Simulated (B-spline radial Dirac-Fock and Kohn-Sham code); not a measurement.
**The L3-M45M45 Auger spectrum of Bk**

System: the Bk atom in the configuration 1s2 2s2 2p6 3s2 3p6 3d10 4s2 4p6 4d10 4f14 5s2 5p6 5d10 5f9 6s2 6p6 6d2 (an excited configuration).

These are calculated numbers from a B-spline atomic structure program; the model is Dirac-Fock energy differences between relaxed states, corrected for Breit and QED terms. The two-hole levels come from diagonalising the Coulomb interaction among the jj configurations; intensities are independent-particle Coulomb rates. Kinetic energies are from the vacuum level. Correlation and solid-state effects are left out. Open outer shells are spectators and are not coupled to the holes.

```csv
kinetic energy (eV),J,leading jj holes (weight),leading LS term (weight),intensity (%)
10590.0,0,M4M4 (1.00),³P0 (0.55),0.5
10622.5,2,M4M4 (1.00),³F2 (0.64),2.7
10836.7,4,M4M5 (1.00),¹G4 (0.83),47.2
10837.8,1,M4M5 (1.00),³P1 (1.00),0.5
10844.0,2,M4M5 (1.00),³P2 (0.51),6.1
10857.3,3,M4M5 (1.00),³F3 (1.00),8.0
11041.3,0,M5M5 (1.00),¹S0 (0.55),1.5
11069.1,2,M5M5 (1.00),¹D2 (0.49),7.8
11080.6,4,M5M5 (1.00),³F4 (0.83),25.8
```

The strongest line, by its leading LS label ¹G4, lies at 10836.7 eV. The mean weight of the leading component is 1.00 in jj and 0.71 in LS coupling, so jj labels describe these levels better.
